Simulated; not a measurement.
Calculated with an electronic-structure code (gas phase, PBE0-D4/def2-TZVP geometries, no zero-point term in ΔE). CCSD(T)/CBS adds triple-zeta CCSD(T) − MP2 to the extrapolated MP2 energy (def2 sets, frozen cores). This one scheme is used for every species. DFT in def2-TZVPP. B3LYP here is the variant with VWN-RPA as its local correlation; programs differ in this. def2 core potentials past Kr. For Sn outer-core shells are correlated without core-valence functions, which leaves a few kJ/mol of doubt a bond. One conformer a species, not always the lowest.

Consider the hydrogenolysis of the Sn–F bond: `C[NH][SnH]([F])[O]C` + H₂ → `C[NH][SnH2][O]C` + H–F.

`C[NH][SnH]([F])[O]C`:

```xyz
14

C    -1.653   -1.248    1.084
N    -1.142   -0.389    0.027
Sn   -0.005    1.197    0.452
F     0.965    0.545    1.978
O     1.243    1.433   -1.019
C     1.934    0.330   -1.567
H    -2.564   -0.873    1.570
H    -1.871   -2.243    0.683
H    -0.891   -1.371    1.855
H    -1.814   -0.243   -0.712
H    -0.591    2.743    0.835
H     2.810    0.069   -0.962
H     2.279    0.610   -2.567
H     1.301   -0.560   -1.659
```

H₂:

Cartesian coordinates in Å:
```
H 0.166 0.317 -0.107
H -0.166 -0.317 0.107
```

`C[NH][SnH2][O]C`:

Z-matrix (Å, degrees):
```
C
N 1 1.450
H 1 1.095 2 110.5
H 1 1.093 2 109.7 3 117.2
H 1 1.099 2 114.7 3 -121.8
Sn 2 2.012 1 120.9 3 -161.7
H 2 1.009 1 112.5 3 56.9
O 6 1.965 2 104.1 1 74.0
H 6 1.705 2 115.3 1 -36.7
H 6 1.708 2 107.0 1 -168.7
C 8 1.405 6 119.3 2 54.7
H 11 1.094 8 108.3 6 -170.5
H 11 1.100 8 112.2 6 70.8
H 11 1.098 8 112.6 6 -51.2
```

H–F:

Cartesian coordinates in Å:
```
F -0.346 0.171 0.250
H 0.346 -0.171 -0.250
```

Task: Is it downhill or uphill in electronic energy at CCSD(T)/CBS, and by how much? (Best estimate.)

Result: The calculation gave: Uphill: ΔE = +49.5 kJ/mol.

Task: What do these levels give: PBE-D4, B3LYP-D4, r2SCAN, SCS-MP2/def2-TZVPP, CCSD(T)/def2-TZVPP, CCSD/CBS(def2)? (An estimate is asked.)

Result: The calculation gave: PBE-D4 50.1, B3LYP-D4 52.6, r2SCAN 57.0, SCS-MP2/def2-TZVPP 47.2, CCSD(T)/def2-TZVPP 42.2, CCSD/CBS(def2) 46.4 kJ/mol.

Largest T1 diagnostic among the species: 0.013.

From PBE to PBE0 (25 % exact exchange), in def2-TZVPP and without D4, ΔE moves by −8.2 kJ/mol.

Wall times of runs on species here (2 to 14 atoms): PBE0-D4/def2-TZVP vibrational analysis (2 runs), 0.15 to 1.2 s each on 2 threads; B3LYP-D4/def2-TZVPP single point (4 runs), 0.1 to 3.6 s each on 2 threads, plus one NVIDIA H100 GPU for 2 of the runs; PBE-D4/def2-TZVPP single point (4 runs), 0.1 to 3.1 s each on 2 threads, plus one NVIDIA H100 GPU for 2 of the runs; PBE0-D4/def2-TZVP relaxation (4 runs), 0.15 to 37 s each on 2 threads, plus one NVIDIA H100 GPU for 2 of the runs. The processor was AMD EPYC 7R13 (where recorded). Some hosts and some GPUs were shared, so the times are rough. The program was a development build.
